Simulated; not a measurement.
Pm I, 61 electrons, occupied as [Kr] 4d10 4f5.25 5s2 5p5.75 6s2 (fractional occupations, a model configuration). Method: Dirac Kohn-Sham, LDA (Slater exchange, Perdew-Wang correlation), spin-unpolarised, spherical densities, finite nucleus; open shells fill j = l - 1/2 first; Fermi nuclear charge, rms radius 4.962 fm; computed with a radial shooting solver on a logarithmic mesh with Libxc functionals.

Normalised radial functions P(r) = r R(r) (large component), r in bohr:

r,4d5/2
0.001521,0.0000
0.002078,0.0000
0.002839,0.0001
0.003848,0.0002
0.005257,0.0006
0.007182,0.0014
0.009811,0.0033
0.0133,0.0076
0.01817,0.0174
0.02482,0.0386
0.03363,0.0802
0.04595,0.1602
0.06277,0.2948
0.08508,0.4798
0.1162,0.6779
0.1588,0.7559
0.2169,0.5326
0.294,-0.0520
0.4016,-0.8204
0.5487,-1.3006
0.7436,-1.2142
1.016,-0.7479
1.388,-0.3018
1.881,-0.0781
2.57,-0.0108
3.511,-0.0007
4.796,0.0000
6.5,0.0000
8.88,0.0000
12.13,0.0000

4d5/2: eigenvalue -119.72 eV, 1 radial node at r = 0.288 bohr, <r> = 0.694 bohr, 90 % of the charge inside 1.05 bohr.

Time and hardware: the calculation behind this needed 0.22 s on one thread (processor not recorded).
